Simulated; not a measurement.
Ionisation ladder of antimony, from Sb XLV to Sb LI. Each ion is in the ground configuration listed by NIST, and IE = E(next ion) - E(this ion), with E = 0 for the bare nucleus. Calculated with a radial shooting solver on a logarithmic mesh with Libxc functionals: Dirac Kohn-Sham, PBE, spin-unpolarised, spherical densities, finite nucleus; open shells fill j = l - 1/2 first; Fermi nuclear charge, rms radius 4.6802 fm.

| species | configuration | IE, Delta-SCF (eV) | -e(HOMO) (eV) | HOMO | <r> HOMO (bohr) | IE, NIST (eV) | kind | error (eV) |
|---|---|---|---|---|---|---|---|---|
| Sb XLV | [He] 2s2 2p3 | 7391.3 | 7279.2 | 2p3/2 | 0.103 | 7390 | theory | +1.3 |
| Sb XLVI | [He] 2s2 2p2 | 7906.2 | 7787.8 | 2p1/2 | 0.0976 | 7887 | theory | +19.2 |
| Sb XLVII | [He] 2s2 2p1 | 8143.2 | 8024.7 | 2p1/2 | 0.0968 | 8140 | theory | +3.2 |
| Sb XLVIII | [He] 2s2 | 8484.3 | 8388.2 | 2s1/2 | 0.115 | 8455 | theory | +29.3 |
| Sb XLIX | [He] 2s1 | 8671.3 | 8579.3 | 2s1/2 | 0.115 | 8669.5 | theory | +1.8 |
| Sb L | [He] | 35862 | 35456 | 1s1/2 | 0.0282 | 35710.0 | theory | +152.1 |
| Sb LI | 1s1 | 36622 | 36262 | 1s1/2 | 0.0281 | 36668.2 | theory | -46.3 |

Reference values: NIST Atomic Spectra Database (exp. = measured, semi-emp. = semi-empirical, theory = theoretical value adopted there). The ionisation energy per charge of the ion left behind rises most, in proportion, at Sb L ([He]), from 176.96 to 717.24 eV. Spin polarisation and multiplet splitting are left out, so open shells lie too high by an amount that depends on their filling.

Beside tabulated values, note that spin-unpolarised runs miss the spin-polarisation part of the exchange energy of open shells.

Run times: 7 timed runs behind this needed 0.03 to 0.05 s of wall time each (median 0.04 s), on one thread (processor not recorded).
